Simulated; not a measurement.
All-electron atom: the radon ion Rn3+ in [Hg] 6p3 (the NIST ground configuration).

All-electron calculation, scalar-relativistic Kohn-Sham, BLYP, spin-polarised, spherical densities, finite nucleus; open shells are filled with parallel spins first (spin-orbit coupling, left out, can overturn this in heavy ions); Fermi nuclear charge, rms radius 5.6915 fm. Program: a radial shooting solver on a logarithmic mesh with Libxc functionals.

Energy parts (eV):
total: -640728.00
kinetic: 734212.11
electron-nucleus: -1604462.39
Hartree: 240940.47
exchange-correlation: -11418.18

Orbitals (lengths in bohr, moments of r in powers of bohr; r(max) is where P^2 peaks):
orbital,occ.,eigenvalue (eV),r(max),<r>
1s up,1,-98592.18,0.009128,0.01504
1s down,1,-98592.10,0.009128,0.01504
2s up,1,-17981.12,0.05343,0.06326
2s down,1,-17981.09,0.05343,0.06326
2p up,3,-15259.40,0.04490,0.05799
2p down,3,-15259.34,0.04490,0.05799
3s up,1,-4433.457,0.1508,0.1632
3s down,1,-4433.406,0.1508,0.1632
3p up,3,-3663.464,0.1519,0.1660
3p down,3,-3663.406,0.1519,0.1660
3d up,5,-2923.771,0.1239,0.1506
3d down,5,-2923.717,0.1239,0.1506
4s up,1,-1080.370,0.3375,0.3567
4s down,1,-1080.283,0.3375,0.3567
4p up,3,-828.1439,0.3576,0.3817
4p down,3,-828.0521,0.3576,0.3817
4d up,5,-550.5056,0.3621,0.3988
4d down,5,-550.4037,0.3621,0.3987
4f up,7,-247.8800,0.3206,0.4071
4f down,7,-247.7683,0.3206,0.4071
5s up,1,-232.5743,0.7194,0.7685
5s down,1,-232.3331,0.7195,0.7685
5p up,3,-158.8127,0.8001,0.8701
5p down,3,-158.5709,0.8004,0.8694
5d up,5,-77.1768,0.9343,1.073
5d down,5,-76.7183,0.9335,1.066
6s up,1,-51.5427,1.623,1.780
6s down,1,-49.6723,1.607,1.771
6p up,3,-35.3155,1.945,2.157
6p down,0,-33.2828,1.938,2.178

The highest occupied level is 6p up at -35.316 eV. Summed over all electrons, <r^2> = 48.52 bohr^2, which gives a Langevin (diamagnetic) susceptibility term of -38.4 x 10^-6 cm^3/mol. Spin moment in Bohr magnetons: 3. The electron density at the nucleus is 4.096e+06 e/bohr^3 (large components only).

Run time: the calculation behind this needed 0.28 s of wall time on one thread (processor not recorded).
